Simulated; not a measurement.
Input (B3LYP-D3(BJ)/def2-TZVP):

Input:
```yaml
crystal:
  periodic: [false, false, false]
  atoms:
    - {symbol: Se, position_ang: [0.00724978, -0.00899614, 0.94321336]}
    - {symbol: Br, position_ang: [0.80216059, -1.59187143, -0.48624268]}
    - {symbol: Br, position_ang: [-0.85887984, 1.59443084, -0.42046539]}
basis:
  gaussian:
    orbitals: def2-TZVP
hamiltonian:
  xc: b3lyp
  dispersion: d3bj
total_charge: 1
magnetization: {spin_polarized: true, initial_magnetization: 1}
relax: {f_tol: 0.002, max_steps: 150}
```

End of the output:

```
reference -205436.43217188 eV, -7549.6496325015 hartree; 52, 51 occupied and 92, 93 virtual orbitals, 1026 factors
relax step   2: F+E_penalty+E_count = -205436.64424799 eV  Δ(F+E_penalty+E_count) = -6.258e-3 eV  max|allowed force component| = 7.002e-2 eV/Å  Δτ_max = 0.0351 Å  (37 SCF iters, accepted)
these checks for a lower state are left out or cut short: starts, cluster_reference, orbital_swaps, neighbouring_geometries, increment
integrals: 0.11 GiB planned
1026 factors; integrals over basis functions are off by at most 2.6e-4 eV
mean field: 1.56 GiB planned
mean field evaluation 32: about -205436.4319 eV, gradient 1.6e-3 eV
mean field -205436.43193639 eV, -7549.6496238474 hartree, gradient 1.3e-5 eV, S^2 0.752880; 0 other end points of the search recorded, 0 dependent functions left out
the calculation of the forces begins
reference -205436.43215264 eV, -7549.6496317946 hartree; 52, 51 occupied and 92, 93 virtual orbitals, 1026 factors
relax step   3: F+E_penalty+E_count = -205436.64489400 eV  Δ(F+E_penalty+E_count) = -6.460e-4 eV  max|allowed force component| = 5.396e-3 eV/Å  Δτ_max = 0.0110 Å  (38 SCF iters, accepted)
these checks for a lower state are left out or cut short: starts, cluster_reference, orbital_swaps, neighbouring_geometries, increment
integrals: 0.11 GiB planned
1026 factors; integrals over basis functions are off by at most 2.6e-4 eV
mean field: 1.56 GiB planned
mean field -205436.43196949 eV, -7549.6496250638 hartree, gradient 3.4e-5 eV, S^2 0.752881; 0 other end points of the search recorded, 0 dependent functions left out
the calculation of the forces begins
reference -205436.43218576 eV, -7549.6496330114 hartree; 52, 51 occupied and 92, 93 virtual orbitals, 1026 factors
relax step   4: F+E_penalty+E_count = -205436.64489578 eV  Δ(F+E_penalty+E_count) = -1.789e-6 eV  max|allowed force component| = 7.185e-4 eV/Å  Δτ_max = 0.0004 Å  (25 SCF iters, accepted)
integrals: 0.11 GiB planned
1026 factors; integrals over basis functions are off by at most 2.6e-4 eV
mean field: 1.56 GiB planned
mean field -205436.43196949 eV, -7549.6496250638 hartree, gradient 3.4e-5 eV, S^2 0.752881; 1 other end points of the search recorded, 0 dependent functions left out
the calculation of the forces begins
reference -205436.43218576 eV, -7549.6496330114 hartree; 52, 51 occupied and 92, 93 virtual orbitals, 1026 factors
Total energy: -205436.64511205 eV, -7549.6574579085 hartree
Atom 0 at     0.006599    -0.008805     0.917753 Å, force    -0.000019     0.000006    -0.000718 eV/Å
Atom 1 at     0.806220    -1.599130    -0.473662 Å, force    -0.000249     0.000493     0.000369 eV/Å
Atom 2 at    -0.862288     1.601498    -0.407586 Å, force     0.000268    -0.000499     0.000349 eV/Å
Dipole moment:     0.004879    -0.001407     0.191367 e Å
```
